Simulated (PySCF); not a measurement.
## What settings do to a single point of [Yb(NH3)]3+

The sound run of [Yb(NH3)]3+ (singlet in the valence; each metal's 4f electrons, 13 of them, lie in its core potential, out of spins and levels) uses PySCF 2.14.0, RKS r2SCAN, Yb lcecp-1-SVP with ECP59, N def2-SVP, H def2-SVP; non-relativistic Hamiltonian with scalar-relativistic core potentials where named; density fitting; no spin-orbit coupling, grid (50, 194), threshold 1e-8 Eh and 55 cycles, at the relaxed geometry:

```xyz
5

Yb    0.0000    0.0000   -0.1134
N     0.0000    0.0000    2.1531
H     0.9419    0.0000    2.6191
H    -0.4710    0.8157    2.6191
H    -0.4709   -0.8158    2.6191
```

There Yb1 has a Mulliken charge of 2.45 e and the dipole about the centre of mass is 4.21 D. Each run below changes one thing and starts from free metal ions and neutral atoms unless it says otherwise; with 55 cycles, smearing, a level shift and second-order steps follow where DIIS fails, and their cycles count. Energy shifts count from the sound run. On f atoms grids over 110 angular points are at least (60, 302).

```tsv
change	outcome	cycles	energy shift (eV)	largest force component (eV/Å)	charge on Yb1 (e)	dipole about the centre of mass (D)
charge changed by +1, spin kept, limit 94 cycles	refused	–	–	–	–	–
start from a density of up to 30 smeared cycles (not counted)	converged	6	0.0000	0.01	2.45	4.21
```

Task: One further run converged with energy shift (eV) 1.02, largest force component (eV/Å) 2.97, charge on Yb1 (e) 2.46, dipole about the centre of mass (D) 4.69. Which change was it?
A. spin (2S) set to 12, limit 61 cycles
B. grid (40, 110)
C. all coordinates × 1.12

Result: C.

Task: And the other changes listed?

Result: 
```tsv
change	outcome	cycles	energy shift (eV)	largest force component (eV/Å)	charge on Yb1 (e)	dipole about the centre of mass (D)
grid (40, 110)	converged	10	0.0159	0.02	2.45	4.21
spin (2S) set to 12, limit 61 cycles	converged	17	113.48	27.28	1.29	12.98
```

Unsound on purpose, so not properties of the compound: spin (2S) set to 12, limit 61 cycles.

Forces carry noise of the integration grid, about 0.01 to 0.03 eV/Å.

No frequency check is given that shows the relaxed geometry to be a minimum. An lcecp potential fixes the number of 4f electrons, so in runs with it no electron can move into or out of that shell.

Timing: 6 of the runs behind this (PySCF; inputs of 5 atoms) took 1.8 to 10 s of wall time each (median 3.8 s), on 2 threads of Arm Neoverse V1. The hosts were shared with other jobs.
